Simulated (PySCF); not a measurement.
**Fm⁹⁵⁺: ionisation energy**

Fm⁹⁵⁺ [He] 2s2 2p1 (2P) → Fm⁹⁶⁺ [He] 2s2 (1S), as a difference of total energies. Computed with PySCF 2.14 in an even-tempered Gaussian basis (18 s from 89 bohr⁻², ratio 2.2; 13 p from 120 bohr⁻², ratio 2.2; 5 d from 420 bohr⁻², ratio 2.4; 5 f from 630 bohr⁻², ratio 2.4; 4 g from 950 bohr⁻², ratio 2.4), with the spin-free X2C one-electron Hamiltonian (Gaussian nucleus). Correlated levels: nothing frozen; virtual orbitals above 40 to 60 times the deepest correlated orbital energy dropped. The calculations carry no spin-orbit coupling.

```csv
method,ionisation energy (eV)
UHF,34621.2
LDA,34604.4
PBE0,34623.9
r2SCAN,34630.2
BHandHLYP,34625.3
MP2 (all electrons),34621.6
SCS-MP2 (all electrons),34621.5
```

Problem. Estimate what PBE gives.

Solution. 34624.5 eV, closest to PBE0 among the rows shown.

Problem. Estimate what M06 gives.

Solution. 34619.1 eV, closest to UHF among the rows shown.

A first-order spin-orbit estimate (lowest level to lowest level, LS coupling) adds 3525.5 eV.

For this ion Breit and QED terms and the two-electron picture change, all absent here, outweigh the differences among the correlated methods.

First order in ζ underestimates the shift of j = l − 1/2 levels at high Z.

For comparison: 39100 ± 400 eV (theoretical estimate listed by NIST; NIST Atomic Spectra Database, ionization energies).
